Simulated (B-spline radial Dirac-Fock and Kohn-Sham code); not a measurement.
## Compton profile of Ra⁵³⁺

System: Ra⁵³⁺, [Ar] 3d10 4s2 4p5.

These are calculated numbers from a radial atomic solver; the model is the impulse approximation on relativistic Hartree-Fock (Dirac-Fock) wave functions, averaged over the configuration. pz is in atomic units of momentum; subshell profiles are per electron, for a selection of subshells; open shells are spread over both j values by their weights.

| pz | J total | J 2s1/2 | J 2p1/2 | J 3p3/2 | J 4p3/2 |
| --- | --- | --- | --- | --- | --- |
| 0 | 1.320 | 0.0284 | 0.0137 | 0.0389 | 0.0703 |
| 0.57 | 1.315 | 0.0284 | 0.0137 | 0.0389 | 0.0703 |
| 0.81 | 1.310 | 0.0283 | 0.0137 | 0.0389 | 0.0703 |
| 1.2 | 1.298 | 0.0283 | 0.0137 | 0.0389 | 0.0701 |
| 1.6 | 1.280 | 0.0282 | 0.0137 | 0.0389 | 0.0697 |
| 2.3 | 1.239 | 0.0279 | 0.0137 | 0.0388 | 0.0681 |
| 3.3 | 1.157 | 0.0274 | 0.0137 | 0.0384 | 0.0627 |
| 4.7 | 1.016 | 0.0264 | 0.0137 | 0.0373 | 0.0485 |
| 6.6 | 0.8288 | 0.0245 | 0.0137 | 0.0338 | 0.0258 |
| 9.4 | 0.6413 | 0.0212 | 0.0135 | 0.0253 | 0.00888 |
| 13 | 0.4828 | 0.0163 | 0.0131 | 0.0134 | 0.00726 |
| 19 | 0.2726 | 0.00905 | 0.0117 | 0.00326 | 0.00280 |
| 27 | 0.1332 | 0.00329 | 0.00886 | 0.00176 | 0.000566 |
| 38 | 0.05971 | 0.000925 | 0.00511 | 0.00136 | 0.000473 |
| 54 | 0.02347 | 0.000686 | 0.00199 | 0.000472 | 0.000177 |
| 77 | 0.008707 | 0.000523 | 0.000532 | 8.83e-05 | 3.30e-05 |

J(0) = 1.320. The 4p3/2 subshell gives the largest part, 18 %.

Mean momentum ⟨p⟩ by subshell (a.u.): 1s1/2 102, 2s1/2 36.5, 2p1/2 47.5, 2p3/2 39.3, 3s1/2 18.6, 3p1/2 22.1, 3p3/2 19.7, 3d3/2 23.6, 3d5/2 22.8, 4s1/2 11.5, 4p1/2 12.9, 4p3/2 12.0.
